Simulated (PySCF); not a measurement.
**Spinor energies of Bk⁸⁷⁺ (berkelium, charge +87)**

Start: [Ne]. Calculated with PySCF 2.14 in an uncontracted even-tempered set (16 s from 21 bohr⁻², ratio 2.6; 14 p from 28 bohr⁻², ratio 2.6; 6 d from 29 bohr⁻², ratio 2.8; 3 f from 580 bohr⁻², ratio 2.8): generalised Hartree-Fock with the X2C-1e Hamiltonian and a Gaussian nucleus; spin-orbit coupling (SO) screened by Boettger's factors.

| spinor shell | electrons | ε, screened SO (eV) | weight of nominal j (screened SO) | rms radius, screened SO (bohr) |
| --- | --- | --- | --- | --- |
| 1s1/2 | 2 | -141825.7 | 1.000 | 0.0140 |
| 2s1/2 | 2 | -34312.1 | 1.000 | 0.0562 |
| 2p1/2 | 2 | -33562.1 | 1.000 | 0.0467 |
| 2p3/2 | 4 | -28419.2 | 1.000 | 0.0564 |

```csv
quantity,screened SO
E (hartree),-20577.01333
M_J,0
⟨J²⟩,0.000
⟨L²⟩,0.126
⟨S²⟩,0.126
```

Breit and QED terms are absent; they matter most for the inner s and p1/2 levels.

Densities and radii are taken from the X2C orbitals without a picture-change correction, which distorts them close to the nucleus.
